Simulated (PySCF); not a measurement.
**Effect of structural changes**

Level of theory: quadratic response CAM-B3LYP/aug-cc-pVDZ first hyperpolarisability, Taylor convention, gas phase (PySCF). Geometry: PBE0-D3(BJ)/def2-SVP.

Each molecule in one low-energy conformer.

**Question.** How does the norm of the vector part βᵢ = ⅓ Σⱼ (βᵢⱼⱼ + βⱼᵢⱼ + βⱼⱼᵢ) of the static first hyperpolarisability change along this series?
- O=Cc1ccc(C=O)cc1 (H on C replaced by CHO)
- O=Cc1ccc(Cl)cc1 (H on C replaced by Cl)
- Nc1ccc(C=O)cc1 (H on C replaced by NH2)
- CCc1ccc(C=O)cc1 (H on C replaced by C2H5)

**Answer.** 
| molecule | static β vector norm (au) | static β HRS (au) | S1 (eV) |
| --- | --- | --- | --- |
| O=Cc1ccc(C=O)cc1 | 0 | 0 | 3.68 |
| O=Cc1ccc(Cl)cc1 | 647 | 274 | 3.86 |
| Nc1ccc(C=O)cc1 | 1003 | 441 | 4.01 |
| CCc1ccc(C=O)cc1 | 437 | 191 | 3.90 |

The norm of the vector part βᵢ = ⅓ Σⱼ (βᵢⱼⱼ + βⱼᵢⱼ + βⱼⱼᵢ) of the static first hyperpolarisability is lowest for O=Cc1ccc(C=O)cc1 and highest for Nc1ccc(C=O)cc1.

Timing: 4 timed runs behind this (inputs of 14 to 20 atoms) needed 80 s to 1.8 min of wall time each, on one thread of Arm Neoverse V1 or Arm Neoverse V2. The hosts were shared, so the times are rough.
